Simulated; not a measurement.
Species: Pm III. Configuration: [Xe] 4f5 (the NIST ground configuration).

All-electron calculation, scalar-relativistic Kohn-Sham, PBE, spin-polarised, spherical densities, finite nucleus; open shells are filled with parallel spins first (spin-orbit coupling, left out, can overturn this in heavy ions); Fermi nuclear charge, rms radius 4.962 fm. Program: a radial shooting solver on a logarithmic mesh with Libxc functionals.

Energy parts (hartree):
| part | energy |
|---|---|
| total | -10019.5089 |
| kinetic | 10685.5983 |
| electron-nucleus | -24334.3519 |
| Hartree | 3857.7782 |
| exchange-correlation | -228.5334 |

Orbitals (lengths in bohr, moments of r in powers of bohr; r(max) is where P^2 peaks; r(90%) holds 90 % of the orbital's charge):
orbital,occ.,eigenvalue (hartree),<1/r>,r(90%),<r^4>,r(max)
1s down,1,-1654.832,67.42,0.0419,1.417e-06,0.01479
1s up,1,-1654.832,67.42,0.0419,1.417e-06,0.01479
2s up,1,-269.4417,15.59,0.153,0.0002296,0.08380
2s down,1,-269.4412,15.59,0.153,0.0002295,0.08380
2p up,3,-240.6836,14.67,0.142,0.0001696,0.06762
2p down,3,-240.6832,14.67,0.142,0.0001696,0.06762
3s up,1,-59.13120,5.693,0.382,0.009094,0.2386
3s down,1,-59.07839,5.697,0.382,0.009070,0.2386
3p up,3,-50.09909,5.373,0.387,0.009509,0.2338
3p down,3,-50.04656,5.377,0.387,0.009478,0.2337
3d up,5,-37.71081,5.099,0.369,0.007728,0.1918
3d down,5,-37.67035,5.103,0.368,0.007692,0.1918
4s up,1,-12.18182,2.385,0.852,0.2293,0.5521
4s down,1,-12.04328,2.386,0.852,0.2290,0.5519
4p up,3,-9.21927,2.196,0.914,0.3014,0.5763
4p down,3,-9.08011,2.197,0.913,0.3012,0.5760
4d up,5,-5.03419,1.923,1.04,0.4951,0.6029
4d down,5,-4.89445,1.922,1.04,0.4982,0.6024
5s up,1,-2.05362,0.9236,2.06,7.849,1.286
5s down,1,-1.96854,0.9088,2.09,8.318,1.298
5p up,3,-1.33831,0.7815,2.44,15.30,1.458
5p down,3,-1.27363,0.7645,2.49,16.57,1.477
4f up,5,-0.59889,1.323,1.78,5.760,0.6373
5d up,0,-0.51094,0.5043,3.90,96.70,2.036
6s up,0,-0.50564,0.3528,5.12,296.2,3.267
6s down,0,-0.48696,0.3488,5.17,311.0,3.312
5d down,0,-0.48111,0.4861,4.02,109.3,2.098
4f down,0,-0.47813,1.277,1.96,9.054,0.6393

The highest occupied level is 4f up at -16.297 eV. Spin moment in Bohr magnetons: 5. The electron density at the nucleus is 5.138e+05 e/bohr^3 (large components only). The density falls to 0.001 e/bohr^3 at r = 3.55 bohr.

The calculation behind this needed 0.25 s of wall time on one thread (processor not recorded).
